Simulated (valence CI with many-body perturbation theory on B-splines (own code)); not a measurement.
**Bk66+: what the settings do**

Computed by configuration interaction combined with many-body perturbation theory (CI+MBPT): three valence electrons over a frozen Dirac-Fock core [Ar] 3d10, radial functions for each j: 6 s, 6 p, 5 d, 3 f, 1 g, with the one-electron correlation potential Σ1 (screened to all orders), the two-electron term Σ2, the three-electron term Σ3, Breit, model QED; selected single and double excitations, second order for the rest, scaled by the run's own slope (own B-spline code, finite nucleus).

No measured spectrum was set against this ion. As an estimate, large intervals hold to a few tenths of a per cent, small ones and those within an open d or f shell to about a per cent.

The reference run has the lowest level (4s^2 4p1/2) J=1/2 and an ionisation energy of 5037.50 eV. Its largest variational space holds 2855 state functions.

Levels are named by their leading jj configuration (3d3/2^4 stands for four electrons in 3d with j = 3/2), which in mixed levels can hold well under half, so a name can repeat and another be missing. Letters in brackets count levels of one name in rising energy.

Changed runs:
A. shift of the energy in Σ1 (hartree) 0 → -79.35
B. highest l with Σ1, explicit Σ2 and valence Breit (higher l get mean screening factors) 3 → 0; screening of Σ1 on → off
C. scale of Σ2 1 → 0.8
D. Davidson iteration limit 60 → 1 (bad on purpose)

Excitation energies of the reference run in cm⁻¹, and shifts in cm⁻¹:

| Level | Reference | A | B | C | D |
| --- | --- | --- | --- | --- | --- |
| (4s 4p1/2^2) J=1/2 | 1317250 | +448 | -8519 | +76 | +0.1 |
| (4s^2 4p3/2) J=3/2 | 3408690 | -797 | -3789 | -386 | +2.0 |
| (4s 4p1/2 4p3/2) J=3/2 [a] | 4554010 | -343 | -16728 | -1287 | +4.1 |
| (4s 4p1/2 4p3/2) J=5/2 | 4659580 | -349 | -12138 | -727 | +7.3 |
| (4s 4p1/2 4p3/2) J=3/2 [b] | 4796090 | -349 | -8243 | +201 | +4.3 |
| (4s 4p1/2 4p3/2) J=1/2 | 4817300 | -356 | -5801 | +892 | +1.1 |
| (4s^2 4d3/2) J=3/2 | 5408310 | -274 | +6204 | +1317 | +3.4 |
| (4s^2 4d5/2) J=5/2 | 6069720 | -711 | +3433 | +919 | +2.5 |
| (4p1/2^2 4p3/2) J=3/2 | 6104640 | +94 | +10141 | +503 | +2.9 |
| (4s 4p1/2 4d3/2) J=3/2 [a] | 6452340 | +192 | -13063 | -906 | +5.0 |
| (4s 4p1/2 4d3/2) J=5/2 | 6552980 | +186 | -9529 | -450 | +10 |
| (4s 4p1/2 4d3/2) J=1/2 | 6707310 | +179 | -3469 | +1153 | +1.3 |
| Ionisation energy (eV) | 5037.50 | -0.69 | +5.12 | -0.033 | 0 |

Run D: The Davidson iterations stopped at their limit.

Cost: 4 timed runs behind this took 11 to 23 s of wall time each, on one thread of Arm Neoverse V1. The hosts were shared, so the times are rough.
